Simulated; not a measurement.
Reactions of `C[O][Zn][Cl]`.

Calculated with an electronic-structure code (gas phase, PBE0-D4/def2-TZVP geometries, no zero-point term in ΔE). CCSD(T)/CBS is the MP2 limit (def2-TZVPP, def2-QZVPP) plus CCSD(T) − MP2 in def2-TZVPP, frozen cores. This one scheme is used for every species. Elements past krypton have def2 core potentials. For Br, Ge, Sn, W outer-core shells are correlated without core-valence functions, which leaves a few kJ/mol of doubt a bond. Scalar relativity is left out up to krypton. Each species was taken in one conformer, which may not be the lowest.

Problem. Order these by ΔE at CCSD(T)/CBS, lowest first. (Best estimate.)
A. `C[O][Zn][Cl]` + CH₃SH → `C[S][Zn][Cl]` + CH₃OH
B. `C[O][Zn][Cl]` + HCl → `[Cl][Zn][Cl]` + CH₃OH
C. `C[O][Zn][Cl]` + `C[N](C)[W](=[O])(=[O])[F]` → `C[N](C)[Zn][Cl]` + `C[O][W](=[O])(=[O])[F]`
D. `C[O][Zn][Cl]` + `N[CH2][GeH]([OH])[F]` → `C[O][Zn][NH2]` + `[OH][GeH]([F])[CH2]Cl`
E. `C[O][Zn][Cl]` + `[OH][Sn][SH]` → `[SH][Zn][Cl]` + `C[O][Sn][OH]`
F. `C[O][Zn][Cl]` + HBr → `[Cl][Zn][Br]` + CH₃OH
G. `C[O][Zn][Cl]` + `C=COC` → `C[O][Zn][O]C` + `C=CCl`

Solution. F (-122.0 kJ/mol), B (-104.0 kJ/mol), A (-58.3 kJ/mol), E (-44.9 kJ/mol), C (+14.4 kJ/mol), D (+104.0 kJ/mol), G (+121.6 kJ/mol).

Largest T1 diagnostic: 0.022, for `C[O][W](=[O])(=[O])[F]`.

Wall times of runs on species here: PBE0-D4/def2-TZVP vibrational analysis (18 runs), 1.5 s to 3 min each. They ran on 2 to 8 threads of various AMD EPYC, Arm Neoverse and Intel Xeon processors (where recorded), plus one NVIDIA H100 GPU for one of the runs. Some shared hosts and GPUs; development build.
